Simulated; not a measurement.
Ac6+, configuration [Hg] 6p3. All-electron calculation, scalar-relativistic Kohn-Sham, BLYP, spin-polarised, spherical densities, point nucleus; open shells are filled with parallel spins first (spin-orbit coupling, left out, can overturn this in heavy ions). Program: a radial shooting solver on a logarithmic mesh with Libxc functionals.

Radial electron density D(r) = 4 pi r^2 rho(r):

```
   r/bohr * D(r) (the largest magnitude, 173, reaches the edge; | marks zero)
0.0008769 |    *
 0.001013 |     *
  0.00117 |      *
 0.001362 |        *
 0.001572 |          *
 0.001816 |            *
 0.002097 |              *
 0.002442 |                 *
  0.00282 |                    *
 0.003256 |                       *
 0.003761 |                          *
 0.004378 |                             *
 0.005056 |                                 *
 0.005839 |                                   *
 0.006744 |                                     *
 0.007851 |                                       *
 0.009067 |                                       *
  0.01047 |                                       *
  0.01209 |                                      *
  0.01408 |                                    *
  0.01626 |                                   *
  0.01878 |                                   *
  0.02169 |                                    *
  0.02525 |                                       *
  0.02916 |                                            *
  0.03367 |                                                 *
  0.03889 |                                                     *
  0.04527 |                                                      *
  0.05228 |                                                    *
  0.06038 |                                                *
  0.06973 |                                            *
  0.08118 |                                          *
  0.09375 |                                             *
   0.1083 |                                                  *
    0.125 |                                                    *
   0.1456 |                                                *
   0.1681 |                                        *
   0.1942 |                                 *
   0.2242 |                              *
    0.261 |                                 *
   0.3015 |                                    *
   0.3482 |                                  *
   0.4021 |                           *
   0.4681 |                   *
   0.5406 |             *
   0.6243 |           *
    0.721 |          *
   0.8394 |        *
   0.9694 |      *
    1.119 |    *
    1.293 |  *
    1.505 | *
    1.738 | *
    2.007 |*
    2.318 |*
    2.699 *
    3.117 *
      3.6 *
    4.157 *
     4.84 *
```

D(r) has 4 maxima, at r = 0.00914, 0.0442, 0.123, 0.309 bohr, and minima at 0.0182, 0.0786, 0.221 bohr, inside which lie 1.85, 10.91, 30.16 electrons.

Time and hardware: the run behind this took 0.42 s (wall time) on one thread (processor not recorded).
